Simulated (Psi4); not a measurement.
H$_{4}$F$_{2}$Ga$_{2}$, singlet, at a GFN2-xTB geometry (such geometries of metal compounds can be far from the true shape). Base run: HF/STO-3G in Psi4.

Input for Psi4:
```
memory 2 GB

molecule {
0 1
  Ga    1.56446201    0.01320108    0.00068489
  Ga   -1.56446201   -0.01320108   -0.00068489
  F    -0.01047728    1.24119614    0.00902794
  H     2.15845771    0.00795785    1.41089961
  H     2.15951905    0.02847765   -1.40900930
  F     0.01047728   -1.24119614   -0.00902794
  H    -2.15951905   -0.02847765    1.40900930
  H    -2.15845771   -0.00795785   -1.41089961
}

set basis sto-3g
set stability_analysis check
set scf_type pk

energy('scf')
print_variables()
```

The bond that is stretched is that between atoms 8 and 2. A test that says stable can miss a lower solution.

Each row names what was changed in the base input (with any setting that the change needs).

| change | ΔE vs base (eV) | <S^2> |
|---|---|---|
| base | 0.00 | 0.000 |
| stability_analysis = follow; reference = uhf | 0.00 | 0.000 |
| bond × 1.25 | 1.63 | 0.000 |
| stability_analysis = follow; reference = uhf; bond × 1.25 | 1.63 | 0.000 |
| bond × 1.5 | 3.72 | 0.000 |
| stability_analysis = follow; reference = uhf; bond × 1.5 | 1.85 | 0.993 |
| bond × 1.8 | 6.16 | 0.000 |
| stability_analysis = follow; reference = uhf; bond × 1.8 | 1.42 | 1.001 |
| bond × 2.2 | 8.52 | 0.000 |
| stability_analysis = follow; reference = uhf; bond × 2.2 | 1.26 | 1.001 |
| bond × 3.0 | 10.51 | 0.000 |
| stability_analysis = follow; reference = uhf; bond × 3.0 | 1.24 | 1.001 |

Psi4 reported an instability in these rows: stability_analysis = follow; reference = uhf; bond × 1.5; stability_analysis = follow; reference = uhf; bond × 1.8; stability_analysis = follow; reference = uhf; bond × 2.2; stability_analysis = follow; reference = uhf; bond × 3.0 (restricted rows aren't judged here).

Where a bond breaks into two radicals, a solution with restricted orbitals usually stops being the lowest and lies too high; an unrestricted one lies lower at the price of spin contamination, which <S^2> shows.
